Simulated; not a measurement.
Computed with an electronic-structure code on PBE0-D4/def2-TZVP structures; ΔE is electronic, products minus reactants. CBS: MP2 limit from def2 TZ/QZ plus the TZ coupled-cluster correction, frozen cores. DFT in def2-TZVPP. B3LYP here is the variant with VWN-RPA as its local correlation; programs differ in this. For As, Br outer-core shells are correlated without core-valence functions, which leaves a few kJ/mol of doubt a bond. Scalar relativity is left out up to krypton. Each species was taken in one conformer, which may not be the lowest.

`[SiH3]C[SiH2]Br` + `[SiH3][AsH2]` → `[SiH3]C[AsH][SiH3]` + `[SiH3]Br`  (substitution at a C–Si bond)

Q: Is it downhill or uphill in electronic energy at CCSD(T)/CBS, and by how much? (An estimate is asked.)

A: The calculation gave: Uphill: ΔE = +43.5 kJ/mol.

Q: What do these levels give: PBE-D4, r2SCAN-D4, B3LYP-D4, ωB97X-V, B2PLYP, PBE, PBE0, SCS-MP2/def2-TZVPP, CCSD/def2-TZVPP, HF/def2-QZVPP, HF/CBS(def2), MP2/CBS(def2)? (Estimate.)

A: Computed: PBE-D4 44.8, r2SCAN-D4 48.8, B3LYP-D4 43.2, ωB97X-V 45.7, B2PLYP 43.8, PBE 46.4, PBE0 48.1, SCS-MP2/def2-TZVPP 38.7, CCSD/def2-TZVPP 42.7, HF/def2-QZVPP 45.6, HF/CBS(def2) 45.6, MP2/CBS(def2) 41.9 kJ/mol.

Largest T1 diagnostic among the species: 0.011.

In def2-TZVPP, CCSD(T) changes the Hartree–Fock value by −3.8 kJ/mol (the triples alone add −1.1 kJ/mol) and MP2 changes it by −5.3 kJ/mol.

Wall times of runs on species here (5 to 13 atoms): PBE-D4/def2-TZVPP single point (4 runs), 0.8 to 3.9 s each; r2SCAN-D4/def2-TZVPP single point (4 runs), 1.8 to 7 s each; PBE0-D4/def2-TZVP vibrational analysis (2 runs), 20 to 34 s each; CCSD(T)/def2-TZVPP single point (4 runs), 6.5 s to 6.6 min each. They ran on 4 threads of Arm Neoverse V1. The hosts were shared, and the program was a development build.
